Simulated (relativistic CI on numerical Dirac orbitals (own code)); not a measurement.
## Energy levels of Mt⁸²⁺

Method of calculation: Dirac-Coulomb-Breit CI, KLI orbitals optimised for each configuration, model QED (radiative potential, 1s self-energy scaled to tabulated hydrogen-like ionisation energies), unscaled Slater integrals (own radial code, finite nucleus).

CI space (outside the closed core [Ne]): 3s²3p⁶3d⁹, 3s²3p⁵3d¹⁰, 3s3p⁶3d¹⁰, 3s²3p⁶3d⁸4s, 3s²3p⁶3d⁸4p, 3s²3p⁶3d⁸4d, 3s²3p⁴3d¹⁰4s, 3s²3p⁵3d⁹4s, 3s²3p⁶3d⁸4f, 3s²3p⁶3d⁷4s², 3s²3p⁴3d¹⁰4p, 3s²3p⁵3d⁹4p, 3s²3p⁴3d¹⁰4d, 3s²3p⁶3d⁷4s4p, 3s3p⁵3d¹⁰4s, 3s²3p⁶3d⁷4s4d. Levels of other configurations are missing.

The lowest level is 3s²3p⁶3d⁹ ²D5/2, with 100 % of that term; Hund's rules for 3s²3p⁶3d⁹ give ²D with J = 5/2, in agreement.

| No. | Configuration | Term | J | E (Ry) | % | Lifetime (s) | jj configuration (%) |
| --- | --- | --- | --- | --- | --- | --- | --- |
| 1 | 3s²3p⁶3d⁹ | ²D | 5/2 | 0.000 | 100 |  | 3d5/2^5 (100) |
| 2 | 3s²3p⁶3d⁹ | ²D | 3/2 | 30.884 | 100 | 1.64e-09 | 3d3/2^3 3d5/2^6 (100) |
| 3 | 3s²3p⁵3d¹⁰ | ²P° | 3/2 | 78.853 | 100 | 1.13e-13 | 3p3/2^3 (100) |
| 4 | 3s²3p⁵3d¹⁰ | ²P° | 1/2 | 251.179 | 100 | 5.66e-15 | 3p1/2 3p3/2^4 (100) |
| 5 | 3s²3p⁶3d⁸4s | ⁴F | 9/2 | 282.324 | 82 | 6.36e-11 | 3d5/2^4 4s (100) |
| 6 | 3s²3p⁶3d⁸4s | ²F | 7/2 | 282.753 | 61 | 5.68e-12 | 3d5/2^4 4s (100) |
| 7 | 3s²3p⁶3d⁸4s | ²D | 5/2 | 283.598 | 48 | 1.74e-11 | 3d5/2^4 4s (100) |
| 8 | 3s²3p⁶3d⁸4s | ²D | 3/2 | 283.829 | 49 | 6.26e-12 | 3d5/2^4 4s (100) |
| 9 | 3s3p⁶3d¹⁰ | ²S | 1/2 | 284.798 | 94 | 5.26e-15 | 3s (94) |
| 10 | 3s²3p⁶3d⁸4s | ²S | 1/2 | 286.432 | 54 | 7.76e-14 | 3d5/2^4 4s (94) |
| 11 | 3s²3p⁶3d⁸4p | ⁴D° | 7/2 | 296.546 | 44 | 7.03e-12 | 3d5/2^4 4p1/2 (100) |
| 12 | 3s²3p⁶3d⁸4p | ²G° | 9/2 | 296.706 | 41 | 9.18e-12 | 3d5/2^4 4p1/2 (100) |
| 13 | 3s²3p⁶3d⁸4p | ²P° | 3/2 | 297.761 | 30 | 9.03e-12 | 3d5/2^4 4p1/2 (100) |
| 14 | 3s²3p⁶3d⁸4p | ²F° | 5/2 | 297.849 | 39 | 9.04e-12 | 3d5/2^4 4p1/2 (100) |
| 15 | 3s²3p⁶3d⁸4p | ²P° | 1/2 | 300.472 | 67 | 5.94e-12 | 3d5/2^4 4p1/2 (100) |
| 16 | 3s²3p⁶3d⁸4s | ⁴F | 7/2 | 313.230 | 76 | 1.36e-11 | 3d3/2^3 3d5/2^5 4s (100) |
| 17 | 3s²3p⁶3d⁸4s | ⁴F | 5/2 | 313.370 | 63 | 1.01e-11 | 3d3/2^3 3d5/2^5 4s (100) |
| 18 | 3s²3p⁶3d⁸4s | ⁴P | 5/2 | 314.448 | 49 | 1.08e-11 | 3d3/2^3 3d5/2^5 4s (100) |
| 19 | 3s²3p⁶3d⁸4s | ⁴P | 3/2 | 314.578 | 28 | 1.06e-11 | 3d3/2^3 3d5/2^5 4s (100) |
| 20 | 3s²3p⁶3d⁸4s | ²G | 9/2 | 314.852 | 82 | 1.13e-11 | 3d3/2^3 3d5/2^5 4s (100) |
| 21 | 3s²3p⁶3d⁸4s | ²G | 7/2 | 314.993 | 82 | 8.45e-12 | 3d3/2^3 3d5/2^5 4s (100) |
| 22 | 3s²3p⁶3d⁸4s | ⁴P | 3/2 | 315.203 | 63 | 9.83e-12 | 3d3/2^3 3d5/2^5 4s (100) |
| 23 | 3s²3p⁶3d⁸4s | ²P | 1/2 | 315.483 | 67 | 5.03e-12 | 3d3/2^3 3d5/2^5 4s (100) |
| 24 | 3s²3p⁶3d⁸4p | ⁴G° | 7/2 | 327.398 | 54 | 1.57e-13 | 3d3/2^3 3d5/2^5 4p1/2 (100) |
| 25 | 3s²3p⁶3d⁸4p | ⁴F° | 5/2 | 327.538 | 38 | 3.09e-14 | 3d3/2^3 3d5/2^5 4p1/2 (100) |
| 26 | 3s²3p⁶3d⁸4p | ²D° | 3/2 | 328.601 | 26 | 7.48e-14 | 3d3/2^3 3d5/2^5 4p1/2 (100) |
| 27 | 3s²3p⁶3d⁸4p | ²D° | 5/2 | 328.789 | 29 | 2.30e-14 | 3d3/2^3 3d5/2^5 4p1/2 (100) |
| 28 | 3s²3p⁶3d⁸4p | ²H° | 9/2 | 328.959 | 61 | 9.29e-12 | 3d3/2^3 3d5/2^5 4p1/2 (100) |
| 29 | 3s²3p⁶3d⁸4p | ⁴P° | 1/2 | 329.205 | 51 | 9.30e-12 | 3d3/2^3 3d5/2^5 4p1/2 (100) |
| 30 | 3s²3p⁶3d⁸4p | ²F° | 7/2 | 329.336 | 53 | 1.40e-14 | 3d3/2^3 3d5/2^5 4p1/2 (100) |
| 31 | 3s²3p⁶3d⁸4p | ⁴D° | 3/2 | 329.695 | 42 | 1.57e-14 | 3d3/2^3 3d5/2^5 4p1/2 (100) |
| 32 | 3s²3p⁶3d⁸4s | ⁴F | 3/2 | 344.869 | 65 | 2.01e-11 | 3d3/2^2 3d5/2^6 4s (100) |
| 33 | 3s²3p⁶3d⁸4s | ²F | 5/2 | 345.035 | 37 | 6.73e-12 | 3d3/2^2 3d5/2^6 4s (100) |
| 34 | 3s²3p⁶3d⁸4s | ²S | 1/2 | 348.029 | 43 | 5.51e-12 | 3d3/2^2 3d5/2^6 4s (100) |
| 35 | 3s²3p⁵3d⁹4s | ⁴F° | 9/2 | 358.266 | 78 | 7.72e-13 | 3p3/2^3 3d5/2^5 4s (78) |
| 36 | 3s²3p⁶3d⁸4p | ²F° | 5/2 | 358.979 | 39 | 6.00e-14 | 3d3/2^2 3d5/2^6 4p1/2 (53) |
| 37 | 3s²3p⁶3d⁸4p | ²D° | 5/2 | 358.984 | 34 | 8.11e-14 | 3d3/2^2 3d5/2^6 4p1/2 (47) |
| 38 | 3s²3p⁵3d⁹4s | ²F° | 7/2 | 359.004 | 43 | 4.45e-15 | 3p3/2^3 3d5/2^5 4s (59) |
| 39 | 3s²3p⁶3d⁸4p | ²D° | 5/2 | 359.473 | 34 | 3.94e-15 | 3d5/2^4 4p3/2 (58) |
| 40 | 3s²3p⁶3d⁸4p | ⁴G° | 11/2 | 359.616 | 82 | 5.13e-14 | 3d5/2^4 4p3/2 (100) |
| 41 | 3s²3p⁶3d⁸4p | ²D° | 3/2 | 359.653 | 44 | 8.76e-15 | 3d3/2^2 3d5/2^6 4p1/2 (100) |
| 42 | 3s²3p⁵3d⁹4s | ²F° | 7/2 | 359.827 | 33 | 5.43e-14 | 3p3/2^3 3d5/2^5 4s (60) |
| 43 | 3s²3p⁵3d⁹4s | ²D° | 3/2 | 359.933 | 35 | 5.82e-15 | 3p3/2^3 3d5/2^5 4s (70) |
| 44 | 3s²3p⁶3d⁸4p | ⁴F° | 9/2 | 360.559 | 44 | 4.58e-14 | 3d5/2^4 4p3/2 (78) |
| 45 | 3s²3p⁶3d⁸4p | ²P° | 1/2 | 360.665 | 49 | 1.03e-13 | 3d5/2^4 4p3/2 (81) |
| 46 | 3s²3p⁶3d⁸4p | ²F° | 7/2 | 361.293 | 46 | 4.89e-14 | 3d5/2^4 4p3/2 (98) |
| 47 | 3s²3p⁶3d⁸4p | ²P° | 3/2 | 361.569 | 31 | 1.92e-14 | 3d5/2^4 4p3/2 (55) |
| 48 | 3s²3p⁶3d⁸4p | ²D° | 5/2 | 361.967 | 34 | 3.84e-14 | 3d5/2^4 4p3/2 (62) |
| 49 | 3s²3p⁶3d⁸4p | ²P° | 1/2 | 362.320 | 55 | 1.77e-14 | 3d3/2^2 3d5/2^6 4p1/2 (100) |
| 50 | 3s²3p⁵3d⁹4s | ⁴D° | 7/2 | 362.860 | 57 | 2.78e-14 | 3p3/2^3 3d5/2^5 4s (78) |
| 51 | 3s²3p⁶3d⁸4p | ²P° | 3/2 | 363.269 | 32 | 1.49e-14 | 3d5/2^4 4p3/2 (66) |
| 52 | 3s²3p⁵3d⁹4s | ²D° | 5/2 | 363.558 | 44 | 1.45e-14 | 3p3/2^3 3d5/2^5 4s (77) |
| 53 | 3s²3p⁵3d⁹4s | ²P° | 1/2 | 364.403 | 64 | 4.79e-14 | 3p3/2^3 3d5/2^5 4s (81) |
| 54 | 3s²3p⁵3d⁹4s | ²P° | 3/2 | 364.859 | 33 | 2.33e-14 | 3p3/2^3 3d5/2^5 4s (51) |
| 55 | 3s²3p⁵3d⁹4p | ⁴D | 7/2 | 372.865 | 53 | 6.42e-13 | 3p3/2^3 3d5/2^5 4p1/2 (97) |
| 56 | 3s²3p⁵3d⁹4p | ²G | 9/2 | 373.082 | 44 | 4.69e-13 | 3p3/2^3 3d5/2^5 4p1/2 (98) |
| 57 | 3s²3p⁵3d⁹4p | ²F | 5/2 | 374.020 | 36 | 3.93e-13 | 3p3/2^3 3d5/2^5 4p1/2 (92) |
| 58 | 3s²3p⁵3d⁹4p | ²P | 3/2 | 374.090 | 29 | 2.53e-13 | 3p3/2^3 3d5/2^5 4p1/2 (95) |
| 59 | 3s²3p⁵3d⁹4p | ⁴P | 5/2 | 374.949 | 26 | 4.96e-13 | 3p3/2^3 3d5/2^5 4p1/2 (75) |
| 60 | 3s²3p⁵3d⁹4p | ²F | 7/2 | 375.788 | 33 | 1.30e-13 | 3p3/2^3 3d5/2^5 4p1/2 (84) |
| 61 | 3s²3p⁵3d⁹4p | ²D | 3/2 | 377.102 | 45 | 2.11e-13 | 3p3/2^3 3d5/2^5 4p1/2 (84) |
| 62 | 3s²3p⁵3d⁹4p | ²P | 1/2 | 377.190 | 36 | 2.36e-13 | 3p3/2^3 3d5/2^5 4p1/2 (84) |
| 63 | 3s²3p⁶3d⁸4d | ²H | 11/2 | 378.783 | 46 | 4.46e-14 | 3d5/2^4 4d3/2 (100) |
| 64 | 3s²3p⁶3d⁸4d | ²G | 9/2 | 379.325 | 31 | 4.07e-14 | 3d5/2^4 4d3/2 (98) |
| 65 | 3s²3p⁶3d⁸4d | ⁴F | 7/2 | 379.742 | 25 | 3.18e-14 | 3d5/2^4 4d3/2 (82) |
| 66 | 3s²3p⁶3d⁸4d | ⁴P | 5/2 | 379.994 | 28 | 2.74e-14 | 3d5/2^4 4d3/2 (73) |
| 67 | 3s²3p⁶3d⁸4d | ²G | 7/2 | 380.321 | 43 | 4.34e-14 | 3d5/2^4 4d3/2 (99) |
| 68 | 3s²3p⁶3d⁸4d | ²F | 5/2 | 380.340 | 38 | 3.65e-14 | 3d5/2^4 4d3/2 (94) |
| 69 | 3s²3p⁶3d⁸4d | ²D | 3/2 | 380.755 | 34 | 3.36e-14 | 3d5/2^4 4d3/2 (83) |
| 70 | 3s²3p⁶3d⁸4d | ⁴P | 1/2 | 381.175 | 31 | 3.32e-14 | 3d5/2^4 4d3/2 (84) |

Energies count from the lowest computed level; ° marks odd parity; lifetimes are radiative, by E1, M1, E2, M2 decay to levels of this space only. Filled j subshells are mostly left out of the jj labels.

The mean weight of the leading LS term, summed over parents, in these 70 levels is 50 %, and that of the leading jj configuration (from the same eigenvectors) 89 %, so jj coupling describes them better and the LS labels are nominal.

At this charge energies of transitions that change n are usually good to better than 1 %, and those within a shell (Δn = 0) to a few per cent.

LS names give the leading component of a level, which can be under half, so a name can repeat, a term be missing and a line seem to break the LS rules.

Run time: the calculation behind this took 1.2 s (wall time) on one thread (processor not recorded).
